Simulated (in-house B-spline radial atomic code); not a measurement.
**RPA and G0W0 on LC-wPBE: Pa8+**

Configuration [Xe] 4f14 5d10 6s2 6p3, highest spin, mean-field start LC-wPBE. Computed with a B-spline radial code for spherical atoms: all electrons, scalar-relativistic (spin-free one-electron X2C), finite nucleus, each spin shell either full or empty, empty states to l = 9 with an (l + 1/2)⁻⁴ tail; G0W0 by contour deformation at full frequency.

Without the two-electron picture change, the correlation of inner shells comes somewhat too large for so heavy an element.

Spin-orbit coupling, left out, splits p levels strongly here.

Command:
```bash
python run_gw.py task.json out
```
Settings (radii: box in bohr, nucleus in fm):
```
Z                        91
electrons                83
configuration            [Xe] 4f14 5d10 6s2 6p3
hamiltonian              x2c
method                   lc_wpbe
lmax                     9
rms_radius               5.69952
spin_polarised           True
box_radius               7.7
intervals                65
```

Time taken, with all properties: 14 s on 1 thread of Arm Neoverse N1, with other jobs on the host.

Energies (hartree):

| term | value |
| --- | --- |
| mean-field total | -27201.03908 |
| Hartree-Fock functional on these orbitals | -27193.85948 |
| direct second order | -8.4607 |
| second-order exchange | 2.094 |
| SOSEX correction | 1.9973 |

Problem. What is the RPA correlation energy, and what remains with SOSEX?

Solution. RPA gives -7.595 hartree (-2.49 eV per electron); RPA + SOSEX gives -5.5978, and the second-order doubles -6.3666 hartree (no singles). SOSEX takes back 26 % of the RPA value.

Quasi-particle levels (eV):

```tsv
level	occupied	mean field	Σx - vxc	Σc	QP weight	G0W0
6p up	yes	-116.10	-1.57	?	?	?
6s down	yes	-140.45	0.83	-3.17	0.974	-142.79
5d down	yes	-198.69	-7.27	0.34	0.948	-205.62
6p down	no	-103.14	4.05	-2.75	0.967	-101.84
```

G0W0 = mean field + (Σx - vxc) + Σc, with Σc (partial-wave tail included) taken at the quasi-particle energy. Only the outer levels were computed. Levels of low weight are left out.

Problem. Where does G0W0 put 6p up?

Solution. At -118.72 eV, with Σc = -1.04 eV and a quasi-particle weight of 0.969. The tabulated removal energy is 111 ± 2.2 eV (NIST, tabulated theory); the calculation leaves out spin-orbit coupling, Breit and QED terms, and what these don't explain is the method's own error.
